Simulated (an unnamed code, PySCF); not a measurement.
Stretching the N5–H6 bond in AlH6N (SMILES N.[AlH3]) (multiplicity 1 held, fragments rigid). Energies count from the point at 1.016 Å.
Geometry at that point (charge 0, multiplicity 1):
```xyz
8

Al    -0.646    -0.109     0.477
H      0.067    -0.815     1.718
H     -1.093     1.414     0.653
H     -1.525    -1.027    -0.489
N      1.008     0.169    -0.743
H      0.747     0.623    -1.614
H      1.445    -0.719    -0.973
H      1.705     0.750    -0.286
```

Restricted levels (R-, RO-) in cc, def2 and unpolarised 6-31G sets keep to the state of the molecule at rest. Active spaces are followed from a long bond inwards. Left out are points that failed, MP2 points that dive below the minimum, coupled-cluster points behind a jump of the amplitudes or a sharp parting from full CI or MRCI, small-basis points behind a change of solution, and semi-empirical points at long bonds. Curves can end on different states.

Correlated levels freeze the cores. Rows in 6-31G* carry no dispersion term and start afresh at each structure (6-31G* with six Cartesian d functions).

Run with the unnamed code (Gaussian basis) for Hartree–Fock, density functionals and correlated methods; PySCF for 6-31G* rows. Values without a source in brackets are computed.

Energies in eV.

| R (Å) | R-BP86/6-31G* | R-MP2/cc-pV(T+d)Z | FIC-NEVPT4(SD) on CASSCF(2,2)/cc-pV(T+d)Z | FIC-MRCISD+Q on CASSCF(2,2)/cc-pV(T+d)Z |
|---|---|---|---|---|
| 0.813 | 1.59 | 1.42 | 1.42 | 1.42 |
| 0.914 | 0.34 | 0.27 | 0.28 | 0.27 |
| 1.016 | 0.00 | 0.00 | 0.00 | 0.00 |
| 1.118 | 0.13 | 0.20 | 0.19 | 0.19 |
| 1.219 | 0.51 | 0.64 | 0.62 | 0.62 |
| 1.372 | 1.26 | 1.48 | 1.43 | 1.44 |
| 1.524 | 2.05 | 2.37 | 2.28 | 2.28 |
| 1.778 | 3.22 | 3.71 | 3.49 | 3.49 |
| 2.032 | 4.14 | 4.76 | 4.35 | 4.34 |
| 2.337 | 4.93 | 5.64 | 4.93 | 4.92 |
| 2.743 | left out | 6.26 | 5.25 | 5.23 |
| 3.251 | left out | 6.38 | 5.36 | 5.34 |

Doubts at one or more of the structures used: a restricted determinant that unrestricted orbitals would lower (R-BP86/6-31G*, R-MP2/cc-pV(T+d)Z).

The unnamed code is an electronic-structure program.
